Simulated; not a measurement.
## Cost against result

Saddle point of C$_{2}$H$_{10}$AlClHfO$_{4}$, closed shell (C₂H₁₀AlClHfO₄ ([CH3][Al]1([CH3])[OH][Hf]([OH])([OH])([OH])[Cl]1) → CH₆AlClHfO₄ ([CH3][Al]([Cl])[O][Hf]([OH])([OH])[OH]) + CH₄; bonds formed: C2–H5; dative contacts that become bonds: Al1–O6; bonds broken: Al1–C2, Cl4–Hf7, H5–O6), PBE0-D4/def2-TZVP structure:

```
19
angstrom
Al 0.2698 -1.0219 0.5766
C 2.3092 -0.5686 0.2778
C -0.1675 -2.8977 0.3696
Cl -0.4756 -0.0269 2.3367
H 1.2048 0.0449 -0.4730
O 0.0419 0.1848 -0.7608
Hf -1.1148 1.8263 -0.7349
O -0.3151 3.0975 0.4898
O -1.0934 2.6261 -2.4888
O -2.8835 1.2553 -0.2336
H 2.5081 -0.6908 1.3510
H 2.8517 0.3472 0.0183
H 2.7758 -1.3969 -0.2584
H 0.2013 -3.2975 -0.5789
H 0.2605 -3.5006 1.1757
H -1.2507 -3.0488 0.3968
H -0.1239 3.1220 1.4258
H -1.4653 2.9173 -3.3151
H -3.5335 1.0284 0.4249
```

Barriers are electronic and count from the start structure reached by relaxing down the imaginary mode.

Program: an electronic-structure code. Basis: as named in each row. Cores are frozen in the correlated methods. Core potentials replace the inner electrons of the atoms past krypton. B3LYP uses VWN-RPA correlation. Extrapolation: Hartree–Fock as exp(−7.88 √X), correlation as X^−2.97.

Times are rough, for one single point on 4 threads of a shared host (AMD EPYC 7R13), with one NVIDIA H100 (or a share of it) where marked.

The estimate by CCSD(T) at an estimated basis limit (MP2 extrapolated from triple and quadruple zeta, plus CCSD(T) − MP2 in triple zeta) is 1.380 eV.

| method | basis | time (s) | barrier (eV) | method less estimate |
| --- | --- | --- | --- | --- |
| SPW92 | def2-SVP | 2 | 0.998 | -0.383 |
| SPW92 | def2-TZVPP | 2 (H100) | 0.981 | -0.399 |
| PBE0-D4 | def2-TZVPP | 2 (H100) | 1.221 | -0.160 |
| CAM-B3LYP-D4 | def2-TZVPP | 2 (H100) | 1.330 | -0.051 |
| PBE-D4 | def2-SVP | 3 | 1.064 | -0.316 |
| r2SCAN0-D4 | def2-TZVPP | 3 (H100) | 1.299 | -0.082 |
| r2SCAN-D4 | def2-TZVPP | 3 (H100) | 1.171 | -0.209 |
| PBE-QIDH | def2-TZVPP | 3 (H100) | 1.352 | -0.029 |
| BHLYP-D4 | def2-TZVPP | 3 (H100) | 1.482 | 0.102 |
| PBE-D4 | def2-TZVPP | 4 (H100) | 1.043 | -0.338 |
| PBE0-D4 | def2-SVP | 4 | 1.269 | -0.112 |
| BLYP-D4 | def2-TZVPP | 4 (H100) | 1.126 | -0.255 |
| B3LYP-D4 | def2-TZVPP | 4 (H100) | 1.264 | -0.116 |
| B97M-V | def2-TZVPP | 4 (H100) | 1.361 | -0.020 |
| B2PLYP | def2-TZVPP | 4 (H100) | 1.318 | -0.063 |
| wB97X-V | def2-TZVPP | 4 (H100) | 1.360 | -0.020 |
| RPA on PBE | def2-TZVPP | 4 (H100) | 1.439 | 0.058 |
| wB97M-V | def2-TZVPP | 4 (H100) | 1.370 | -0.010 |
| CCSD(T) | def2-SVP | 6 (H100) | 1.485 | 0.105 |
| MP2 | def2-QZVPP | 6 (H100) | 1.313 | -0.068 |
| wB97M-V | def2-SVP | 13 | 1.420 | 0.040 |
| CCSD(T) | def2-TZVPP | 44 (H100) | 1.424 | 0.044 |

All methods are single points on the PBE0-D4 structures.

The T1 diagnostic stays at or below 0.015.

The step is the kind of ligand exchange by which a precursor binds to a hydroxyl group, or is hydrolysed, in atomic layer deposition of oxides. Here a small cluster stands in for the surface site.

Labels in which every atom is bracketed show which atoms are joined, not bond orders.
